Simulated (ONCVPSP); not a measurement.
**Building the ONCV potential for hydrogen (LDA (Perdew-Zunger), scalar-relativistic).**

- Element: hydrogen (H)
- Generator: ONCVPSP 4.0.1
- Type: optimised norm-conserving Vanderbilt (ONCV)
- Functional: LDA (Perdew-Zunger)
- Relativity: scalar-relativistic
- Frozen core: none
- Valence charge: 1
- Reference configuration: 1s1
- Partial waves: 1s: rc 0.90 bohr, ncon 3, nbas 6, qcut 9.2 1/bohr, 2 projectors, debl 2.6 Ha; p scattering state at 0.08 Ha: rc 0.95 bohr, ncon 4, nbas 9, qcut 9 1/bohr, 2 projectors, debl 0.4 Ha
- Local potential: polynomial inside 0.60 bohr (lpopt 5, dvloc0 -1 Ha)
- Core correction: none

Results:

* Cutoffs needed: 20 Ha and 31 Ha (the cutoffs (Ha) at which the residual kinetic energy of the hardest occupied pseudo-wave falls to 1 and 0.1 mHa per electron)
* Ghost test: no bound ghost flagged; no localised positive-energy state flagged

Generation and tests took about 1.7 s on one core of a shared server CPU.
